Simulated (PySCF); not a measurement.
PySCF job for ZnBr, SMILES [Zn+][Br], charge +1, M06-2X/def2-TZVPD. The structure is a stationary point at PBE0-D3(BJ)/def2-TZVP. The spin state was assumed, not searched.

```python
import numpy as np
from pyscf import gto, scf, dft, lo
from pyscf.data import radii
from pyscf.prop.polarizability import rks as pol

mol = gto.M(
    atom='''
    Zn    0.00000000    0.00000000   -1.18054837
    Br    0.00000000    0.00000000    1.01189861
    ''',
    basis='def2-TZVPD',
    charge=1,
    spin=0,
    symmetry=True,
    symmetry_subgroup='C2v',
    max_memory=1600,
    verbose=4,
)
mf = dft.RKS(mol, xc='m06-2x').density_fit(auxbasis='def2-universal-jkfit')
mf.grids.level = 4
mf.conv_tol = 1e-10
mf.max_cycle = 100
mf.kernel()
mf.analyze()

# [left out here: the lines that compute and print the populations, bond orders and multipoles]
```

Log of the run:

```
PySCF version 2.14.0

[INPUT] verbose = 4
[INPUT] num. atoms = 2
[INPUT] num. electrons = 64
[INPUT] charge = 1
[INPUT] spin (= nelec alpha-beta = 2S) = 0
[INPUT] symmetry True subgroup C2v
[INPUT] Mole.unit = angstrom
[INPUT] Symbol           X                Y                Z      unit          X                Y                Z       unit  Magmom
[INPUT]  1 Zn     0.000000000000   0.000000000000  -1.180548370000 AA    0.000000000000   0.000000000000  -2.230913096102 Bohr   0.0
[INPUT]  2 Br     0.000000000000   0.000000000000   1.011898610000 AA    0.000000000000   0.000000000000   1.912211238728 Bohr   0.0

nuclear repulsion = 253.431930867491
point group symmetry = Coov, use subgroup C2v
symmetry origin: [0.0000000e+00 0.0000000e+00 7.2681775e-09]
symmetry axis x: [1. 0. 0.]
symmetry axis y: [0. 1. 0.]
symmetry axis z: [0. 0. 1.]
num. orbitals of irrep A1 = 47
num. orbitals of irrep A2 = 11
num. orbitals of irrep B1 = 25
num. orbitals of irrep B2 = 25
number of shells = 36
number of NR pGTOs = 210
number of NR cGTOs = 108
basis = def2-TZVPD
ecp = {}


******** <class 'pyscf.df.df_jk.DFSymAdaptedRKS'> ********
method = DFSymAdaptedRKS
initial guess = minao
damping factor = 0
level_shift factor = 0
DIIS = <class 'pyscf.scf.diis.CDIIS'>
diis_start_cycle = 1
diis_space = 8
diis_damp = 0
SCF conv_tol = 1e-10
SCF conv_tol_grad = None
SCF max_cycles = 100
direct_scf = False
XC library pyscf.dft.libxc version 7.1.2
    S. Lehtola, C. Steigemann, M. J. T. Oliveira, and M. A. L. Marques,  SoftwareX 7, 1–5 (2018)
XC functionals = m06-2x
    Y. Zhao and D. G. Truhlar,  Theor. Chem. Acc. 120, 215 (2008)
    Y. Zhao and D. G. Truhlar,  Theor. Chem. Acc. 120, 215 (2008)
radial grids:
    Treutler-Ahlrichs [JCP 102, 346 (1995); DOI:10.1063/1.469408] (M4) radial grids

becke partition: Becke, JCP 88, 2547 (1988); DOI:10.1063/1.454033
pruning grids: <function nwchem_prune>
grids dens level: 4
symmetrized grids: True
atomic radii adjust function: <function treutler_atomic_radii_adjust>
small_rho_cutoff = 0
Freeze 0 electrons in irreps []
    64 free electrons in irreps A1 A2 B1 B2
Set gradient conv threshold to 1e-05
Initial guess from minao.
tot grids = 60568
******** <class 'pyscf.df.df.DF'> ********
auxbasis = def2-universal-jkfit
init E= -4352.27467292701
HOMO (B1) = -0.364964399027503  LUMO (A1) = -0.155493987467786  gap/eV = 5.69998
cycle= 1 E= -4353.20054388922  delta_E= -0.926  |g|= 0.62  |ddm|= 1.75
HOMO (B1) = -0.532557222863795  LUMO (A1) = -0.423066794535189  gap/eV = 2.97939
cycle= 2 E= -4353.16510709474  delta_E= 0.0354  |g|= 0.996  |ddm|= 1.26
HOMO (B2) = -0.569099782105432  LUMO (A1) = -0.389550474612833  gap/eV = 4.88579
cycle= 3 E= -4353.27161277946  delta_E= -0.107  |g|= 0.0792  |ddm|= 0.567
HOMO (B1) = -0.565762414829083  LUMO (A1) = -0.374937043990778  gap/eV = 5.19262
cycle= 4 E= -4353.27240777472  delta_E= -0.000795  |g|= 0.0168  |ddm|= 0.07
HOMO (B2) = -0.566565086108007  LUMO (A1) = -0.371980546069366  gap/eV = 5.29492
cycle= 5 E= -4353.27245294704  delta_E= -4.52e-05  |g|= 0.00468  |ddm|= 0.0141
HOMO (B2) = -0.566295929353927  LUMO (A1) = -0.371725665714195  gap/eV = 5.29453
cycle= 6 E= -4353.27245549046  delta_E= -2.54e-06  |g|= 0.00147  |ddm|= 0.00389
HOMO (B2) = -0.566107654983901  LUMO (A1) = -0.371866406870987  gap/eV = 5.28557
cycle= 7 E= -4353.2724561443  delta_E= -6.54e-07  |g|= 0.000414  |ddm|= 0.00215
HOMO (B2) = -0.566182927879705  LUMO (A1) = -0.371870959560122  gap/eV = 5.28750
cycle= 8 E= -4353.27245620306  delta_E= -5.88e-08  |g|= 0.000123  |ddm|= 0.00077
HOMO (B2) = -0.566153333264932  LUMO (A1) = -0.371870440727706  gap/eV = 5.28671
cycle= 9 E= -4353.2724562087  delta_E= -5.64e-09  |g|= 2.32e-05  |ddm|= 0.000186
HOMO (B2) = -0.566154344252948  LUMO (A1) = -0.371871844291203  gap/eV = 5.28670
cycle= 10 E= -4353.27245620918  delta_E= -4.82e-10  |g|= 6.68e-06  |ddm|= 7.93e-05
HOMO (B1) = -0.566152280342775  LUMO (A1) = -0.371871990971366  gap/eV = 5.28664
cycle= 11 E= -4353.2724562092  delta_E= -2.36e-11  |g|= 1.08e-06  |ddm|= 1.18e-05
HOMO (B1) = -0.566152617603523  LUMO (A1) = -0.371871946421594  gap/eV = 5.28665
Extra cycle  E= -4353.27245620921  delta_E= -7.28e-12  |g|= 1.42e-06  |ddm|= 2.98e-06
converged SCF energy = -4353.27245620921
**** SCF Summaries ****
Total Energy =                       -4353.272456209209849
Nuclear Repulsion Energy =             253.431930867491303
One-electron Energy =                -6554.855752977644443
Two-electron Energy =                 1948.151365900943119
Two-electron Coulomb Energy =         2110.519748547397285
DFT Exchange-Correlation Energy =     -162.368382646454108
HOMO-LUMO gap [eV] =                     5.286646339756151
Wave-function symmetry = A1
occupancy for each irrep:     A1   A2   B1   B2
                              16    2    7    7
**** MO energy ****
MO #1 (A1 #1), energy= -485.590907685934 occ= 2
MO #2 (A1 #2), energy= -349.720520545026 occ= 2
MO #3 (A1 #3), energy= -63.5752111313358 occ= 2
[...]
MO #40 (A1 #20), energy= -0.0684433307591501 occ= 0
MO #41 (B1 #10), energy= -0.0566104421310367 occ= 0
MO #42 (B2 #10), energy= -0.0566104421310412 occ= 0
MO #43 (A1 #21), energy= -0.0514886671939401 occ= 0
MO #44 (A2 #3), energy= -0.0259127816067535 occ= 0
MO #45 (A1 #22), energy= -0.0259121144209438 occ= 0
MO #46 (B1 #11), energy= 0.0120747119393183 occ= 0
MO #47 (B2 #11), energy= 0.0120747119393139 occ= 0
MO #48 (A1 #23), energy= 0.0408646452548931 occ= 0
MO #49 (A1 #24), energy= 0.0599049173571009 occ= 0
MO #50 (B1 #12), energy= 0.0816944217808269 occ= 0
MO #51 (B2 #12), energy= 0.0816944217808357 occ= 0
MO #52 (A2 #4), energy= 0.0898665362472739 occ= 0
MO #53 (A1 #25), energy= 0.089866797339722 occ= 0
MO #54 (A1 #26), energy= 0.154984026905587 occ= 0
MO #55 (B1 #13), energy= 0.182688770548773 occ= 0
MO #56 (B2 #13), energy= 0.182688770548783 occ= 0
MO #57 (A1 #27), energy= 0.248813337739647 occ= 0
MO #58 (B1 #14), energy= 0.262759401168603 occ= 0
MO #59 (B2 #14), energy= 0.262759401168606 occ= 0
MO #60 (A2 #5), energy= 0.30481924439038 occ= 0
MO #61 (A1 #28), energy= 0.304825482665565 occ= 0
MO #62 (A1 #29), energy= 0.308077032101394 occ= 0
MO #63 (B1 #15), energy= 0.330357210445379 occ= 0
MO #64 (B2 #15), energy= 0.330357210445364 occ= 0
MO #65 (A1 #30), energy= 0.461360204349734 occ= 0
MO #66 (A1 #31), energy= 0.807979178104238 occ= 0
MO #67 (A2 #6), energy= 0.949402638742292 occ= 0
MO #68 (A1 #32), energy= 0.94941075665764 occ= 0
MO #69 (B1 #16), energy= 0.978691990456166 occ= 0
MO #70 (B2 #16), energy= 0.978691990456169 occ= 0
MO #71 (A1 #33), energy= 1.02503790627561 occ= 0
MO #72 (B1 #17), energy= 1.33614994997559 occ= 0
MO #73 (B2 #17), energy= 1.33614994997558 occ= 0
MO #74 (A1 #34), energy= 1.34417604056166 occ= 0
MO #75 (A2 #7), energy= 1.34419331617788 occ= 0
MO #76 (A1 #35), energy= 1.36194171723655 occ= 0
MO #77 (A2 #8), energy= 1.36195352638607 occ= 0
MO #78 (B1 #18), energy= 1.37057879452006 occ= 0
MO #79 (B2 #18), energy= 1.37057879452005 occ= 0
MO #80 (A1 #36), energy= 1.41973863082791 occ= 0
MO #81 (B1 #19), energy= 1.50768922816103 occ= 0
MO #82 (B2 #19), energy= 1.50768922816104 occ= 0
MO #83 (B1 #20), energy= 1.56047056959993 occ= 0
MO #84 (B2 #20), energy= 1.56047056959997 occ= 0
MO #85 (A1 #37), energy= 1.58340894487831 occ= 0
MO #86 (A1 #38), energy= 1.81640456829556 occ= 0
MO #87 (B1 #21), energy= 2.18412781216918 occ= 0
MO #88 (B2 #21), energy= 2.18412781216918 occ= 0
MO #89 (A1 #39), energy= 2.43247650445947 occ= 0
MO #90 (A1 #40), energy= 3.58774522341721 occ= 0
MO #91 (A1 #41), energy= 3.97382107825846 occ= 0
MO #92 (A2 #9), energy= 3.97395137553577 occ= 0
MO #93 (B1 #22), energy= 4.00187030517569 occ= 0
MO #94 (B2 #22), energy= 4.00187030517557 occ= 0
MO #95 (A1 #42), energy= 4.04696214836519 occ= 0
MO #96 (A2 #10), energy= 4.58834004942115 occ= 0
MO #97 (A1 #43), energy= 4.58835016299022 occ= 0
MO #98 (B1 #23), energy= 4.66900219875461 occ= 0
MO #99 (B2 #23), energy= 4.66900219875464 occ= 0
MO #100 (A1 #44), energy= 4.7909958360702 occ= 0
MO #101 (A2 #11), energy= 6.31145445113892 occ= 0
MO #102 (A1 #45), energy= 6.31146085090243 occ= 0
MO #103 (B1 #24), energy= 6.31153021784773 occ= 0
MO #104 (B2 #24), energy= 6.31153021784773 occ= 0
MO #105 (B1 #25), energy= 6.31776657395811 occ= 0
MO #106 (B2 #25), energy= 6.3177665739581 occ= 0
MO #107 (A1 #46), energy= 6.36353901840948 occ= 0
MO #108 (A1 #47), energy= 7.34834771591743 occ= 0
 ** Mulliken pop on meta-lowdin orthogonal AOs  **
 ** Mulliken pop  **
pop of  0 Zn 1s           1.99998
pop of  0 Zn 2s           1.99971
pop of  0 Zn 3s           1.99887
pop of  0 Zn 4s           0.61121
pop of  0 Zn 5s           0.01532
pop of  0 Zn 6s           0.00233
pop of  0 Zn 2px          1.99997
pop of  0 Zn 2py          1.99997
pop of  0 Zn 2pz          1.99997
pop of  0 Zn 3px          1.99992
pop of  0 Zn 3py          1.99992
pop of  0 Zn 3pz          1.99989
pop of  0 Zn 4px          0.02087
pop of  0 Zn 4py          0.02087
pop of  0 Zn 4pz          0.00695
pop of  0 Zn 5px          0.00488
pop of  0 Zn 5py          0.00488
pop of  0 Zn 5pz          0.00307
pop of  0 Zn 6px          0.00137
pop of  0 Zn 6py          0.00137
pop of  0 Zn 6pz          0.00009
pop of  0 Zn 7px          0.00025
pop of  0 Zn 7py          0.00025
pop of  0 Zn 7pz          0.00015
pop of  0 Zn 3dxy         1.99970
pop of  0 Zn 3dyz         1.99875
pop of  0 Zn 3dz^2        1.98915
pop of  0 Zn 3dxz         1.99875
pop of  0 Zn 3dx2-y2      1.99970
pop of  0 Zn 4dxy         0.00000
pop of  0 Zn 4dyz         0.00092
pop of  0 Zn 4dz^2        0.00019
pop of  0 Zn 4dxz         0.00092
pop of  0 Zn 4dx2-y2      0.00000
pop of  0 Zn 5dxy         0.00017
pop of  0 Zn 5dyz         0.00066
pop of  0 Zn 5dz^2        0.00034
pop of  0 Zn 5dxz         0.00066
pop of  0 Zn 5dx2-y2      0.00017
pop of  0 Zn 6dxy         0.00010
pop of  0 Zn 6dyz         0.00015
pop of  0 Zn 6dz^2        0.00037
pop of  0 Zn 6dxz         0.00015
pop of  0 Zn 6dx2-y2      0.00010
pop of  0 Zn 4f-3         0.00000
pop of  0 Zn 4f-2         0.00001
pop of  0 Zn 4f-1         0.00002
pop of  0 Zn 4f+0         0.00002
pop of  0 Zn 4f+1         0.00002
pop of  0 Zn 4f+2         0.00001
pop of  0 Zn 4f+3         0.00000
pop of  1 Br 1s           1.99997
pop of  1 Br 2s           1.99918
pop of  1 Br 3s           1.99904
pop of  1 Br 4s           1.96292
pop of  1 Br 5s           0.00088
pop of  1 Br 6s           0.00244
pop of  1 Br 7s           0.00099
pop of  1 Br 2px          1.99998
pop of  1 Br 2py          1.99998
pop of  1 Br 2pz          1.99998
pop of  1 Br 3px          1.99985
pop of  1 Br 3py          1.99985
pop of  1 Br 3pz          1.99975
pop of  1 Br 4px          1.95786
pop of  1 Br 4py          1.95786
pop of  1 Br 4pz          1.38586
pop of  1 Br 5px          0.00032
pop of  1 Br 5py          0.00032
pop of  1 Br 5pz          0.00215
pop of  1 Br 6px          0.00012
pop of  1 Br 6py          0.00012
pop of  1 Br 6pz          0.00248
pop of  1 Br 7px          0.00003
pop of  1 Br 7py          0.00003
pop of  1 Br 7pz          0.00057
pop of  1 Br 3dxy         1.99997
pop of  1 Br 3dyz         1.99997
pop of  1 Br 3dz^2        1.99997
pop of  1 Br 3dxz         1.99997
pop of  1 Br 3dx2-y2      1.99997
pop of  1 Br 4dxy         0.00001
pop of  1 Br 4dyz         0.00892
pop of  1 Br 4dz^2        0.01328
pop of  1 Br 4dxz         0.00892
pop of  1 Br 4dx2-y2      0.00001
pop of  1 Br 5dxy         0.00001
pop of  1 Br 5dyz         0.00322
pop of  1 Br 5dz^2        0.00115
pop of  1 Br 5dxz         0.00322
pop of  1 Br 5dx2-y2      0.00001
pop of  1 Br 6dxy         0.00001
pop of  1 Br 6dyz         0.00103
pop of  1 Br 6dz^2        0.00013
pop of  1 Br 6dxz         0.00103
pop of  1 Br 6dx2-y2      0.00001
pop of  1 Br 7dxy         0.00000
pop of  1 Br 7dyz         0.00010
pop of  1 Br 7dz^2        0.00021
pop of  1 Br 7dxz         0.00010
pop of  1 Br 7dx2-y2      0.00000
pop of  1 Br 4f-3         0.00000
pop of  1 Br 4f-2         0.00000
pop of  1 Br 4f-1         0.00084
pop of  1 Br 4f+0         0.00141
pop of  1 Br 4f+1         0.00084
pop of  1 Br 4f+2         0.00000
pop of  1 Br 4f+3         0.00000
 [note: PySCF takes these on meta-Lowdin orbitals]
 ** Mulliken atomic charges  **
charge of    0Zn =      1.31689
charge of    1Br =     -0.31689

WARN: System has nonzero charge 1; the dipole moment is origin-dependent.
Location of origin: [0. 0. 0.]

Dipole moment(X, Y, Z, Debye):  0.00000,  0.00000, -6.70049
Mulliken charges [0.8793 0.1207] spin [0. 0.]
lowdin charges [0.8186 0.1814] spin [0. 0.]
meta_lowdin charges [ 1.3169 -0.3169] spin [0. 0.]
IAO charges [ 1.3913 -0.3913] spin [0. 0.]
bond order Zn1-Br2: Mayer 1.433, Wiberg (Lowdin) 2.003
dipole / D [ 0.      0.     -6.7005] traceless quadrupole (Buckingham) / D A [[-7.6751  0.      0.    ]
 [ 0.     -7.6751  0.    ]
 [ 0.      0.     15.3502]]
ESP charges [ 1.1554 -0.1554]
Isotropic polarizability 37.8840710527
Polarizability anisotropy 26.89355199
```

The run converged.
